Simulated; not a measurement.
Consider the redistribution: `C[B]([SiH3])[SnH3]` + `BOBF` → `BOB[SiH3]` + `C[B](F)[SnH3]`.

Computed with an electronic-structure code on PBE0-D4/def2-TZVP structures; ΔE is electronic, products minus reactants. CCSD(T)/CBS adds triple-zeta CCSD(T) − MP2 to the extrapolated MP2 energy (def2 sets, frozen cores). Functionals use def2-TZVPP. def2 core potentials past Kr. For Sn outer-core shells are correlated without core-valence functions, which leaves a few kJ/mol of doubt a bond. Each species was taken in one conformer, which may not be the lowest.

| level | ΔE (eV) |
| --- | --- |
| B2PLYP | 0.24 |
| CCSD/CBS(def2) | 0.29 |

Q: What does CCSD(T)/CBS give? (Best estimate.)

A: The calculation gave: +0.29 eV. The listed levels differ from it by -0.05, 0.00 eV.

Largest T1 diagnostic among the species: 0.014.

In def2-TZVPP, CCSD(T) changes the Hartree–Fock value by +0.04 eV (the triples alone add +0.00 eV) and MP2 changes it by +0.07 eV. The D4 term adds +0.06 eV with B3LYP and +0.03 eV with PBE0; it sums over pairs of atoms, weighted by their polarisabilities, and B3LYP, whose exchange is more repulsive, gets the larger term.

B3LYP here is the variant with VWN-RPA as its local correlation; programs differ in this.

CCSD(T)/CBS has its own doubt, a few kJ/mol and more with outer-core shells, so smaller differences from it don't rank the levels.

Wall times of runs on species here (7 to 13 atoms): PBE0-D4/def2-TZVPP single point (4 runs), 1.8 to 4.2 s each; CCSD(T)/def2-TZVPP single point (4 runs), 28 s to 5.5 min each. They ran on 2 to 4 threads of Arm Neoverse V1 or Arm Neoverse V2. The hosts were shared with other jobs. The program was a development build.
